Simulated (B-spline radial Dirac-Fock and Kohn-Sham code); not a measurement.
## X-ray scattering factor of Ne⁶⁺

System: the Ne⁶⁺ ion, configuration [He] 2s2.

Calculated with a radial atomic solver, using relativistic Hartree-Fock (Dirac-Fock) wave functions, averaged over the configuration. f₀ is the Fourier transform of the spherical electron density, S the Waller-Hartree incoherent function, and s = sin θ/λ. The electron scattering factor follows from the Mott-Bethe formula f_e = 0.023934 Å⁻¹·(Z − f₀)/s².

```tsv
s (Å⁻¹)	f₀	S	f_e (Å)
0	4.000	0.000	–
0.08	3.942	0.115	22.655
0.1	3.910	0.176	14.576
0.12	3.872	0.249	10.186
0.15	3.803	0.377	6.592
0.18	3.721	0.522	4.638
0.21	3.630	0.679	3.457
0.26	3.458	0.953	2.316
0.31	3.271	1.222	1.676
0.37	3.036	1.518	1.217
0.45	2.729	1.838	0.859
0.54	2.416	2.095	0.623
0.65	2.101	2.297	0.447
0.79	1.815	2.464	0.314
0.95	1.610	2.622	0.222
1.14	1.460	2.809	0.157
1.37	1.327	3.030	0.111
1.65	1.173	3.270	0.078
1.99	0.980	3.506	0.055
2.39	0.769	3.701	0.039
2.88	0.558	3.844	0.027
3.47	0.377	3.929	0.019
4.17	0.239	3.971	0.013
```

f₀ starts at the number of electrons, 4, and has fallen to half at s ≈ 0.70 Å⁻¹. The sum of ⟨r²⟩ over the electrons is 1.247 bohr². For an ion f_e diverges as s goes to zero, because of the net charge.
